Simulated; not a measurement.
The numbers below are computed, except where a source is named.
Mt+, configuration [Hg] 5f14 6p5 6d7 7s2 (not the ground configuration).

Level of theory: scalar-relativistic Kohn-Sham, PBEsol, spin-polarised, spherical densities, finite nucleus; open shells are filled with parallel spins first (spin-orbit coupling, left out, can overturn this in heavy ions); Fermi nuclear charge, rms radius 6.02 fm (estimated from 0.836 A^(1/3) + 0.57 fm) (a radial shooting solver on a logarithmic mesh with Libxc functionals).

Energy parts (eV):
part                       energy
total                 -1185807.55
kinetic                1533467.51
electron-nucleus      -3127040.69
Hartree                 425117.24
exchange-correlation    -17351.61

Orbitals (lengths in bohr, moments of r in powers of bohr; <r^-3> diverges for s and p1/2; r(max) is where P^2 peaks):
orbital,occ.,eigenvalue (eV),<r^2>,r(max),<r^-3>
1s up,1,-178428.6,0.0001549,0.005672,-
1s down,1,-178428.6,0.0001549,0.005672,-
2s up,1,-35845.46,0.002260,0.03619,-
2s down,1,-35845.32,0.002260,0.03619,-
2p up,3,-27464.34,0.002286,0.03306,101800
2p down,3,-27464.19,0.002286,0.03306,101800
3s up,1,-9537.439,0.01465,0.1043,-
3s down,1,-9537.353,0.01465,0.1043,-
3p up,3,-7291.680,0.01721,0.1119,26460
3p down,3,-7291.591,0.01721,0.1119,26460
3d up,5,-5845.080,0.01464,0.09254,2420
3d down,5,-5844.964,0.01464,0.09254,2420
4s up,1,-2685.033,0.06559,0.2311,-
4s down,1,-2684.883,0.06559,0.2311,-
4p up,3,-1957.374,0.08176,0.2565,7584
4p down,3,-1957.228,0.08175,0.2565,7583
4d up,5,-1406.604,0.08816,0.2591,651.3
4d down,5,-1406.440,0.08816,0.2591,651.3
4f up,7,-883.2658,0.08041,0.2189,152.6
4f down,7,-883.1097,0.08040,0.2189,152.6
5s up,1,-682.1708,0.2560,0.4624,-
5s down,1,-681.8407,0.2560,0.4624,-
5p up,3,-441.8963,0.3404,0.5265,2118
5p down,3,-441.5967,0.3403,0.5265,2117
5d up,5,-244.2835,0.4427,0.5807,158.4
5d down,5,-243.9355,0.4419,0.5808,158.5
5f up,7,-63.1511,0.7021,0.6543,25.33
5f down,7,-62.4357,0.6935,0.6536,25.56
6s up,1,-125.2990,1.108,0.9312,-
6s down,1,-123.8283,1.100,0.9287,-
6p up,3,-63.5294,1.746,1.131,393.8
6p down,2,-61.3428,1.738,1.126,400.0
6d up,5,-17.1311,3.801,1.496,16.41
6d down,2,-14.9564,4.024,1.501,15.79
7s up,1,-17.4129,6.770,2.168,-
7s down,1,-16.0284,7.153,2.204,-

The highest occupied level is 6d down at -14.956 eV. Spin moment in Bohr magnetons: 4. Summed over all electrons, <r^2> = 71.57 bohr^2, which gives a Langevin (diamagnetic) susceptibility term of -56.7 x 10^-6 cm^3/mol.

The run behind this took 0.48 s on one thread (processor not recorded).
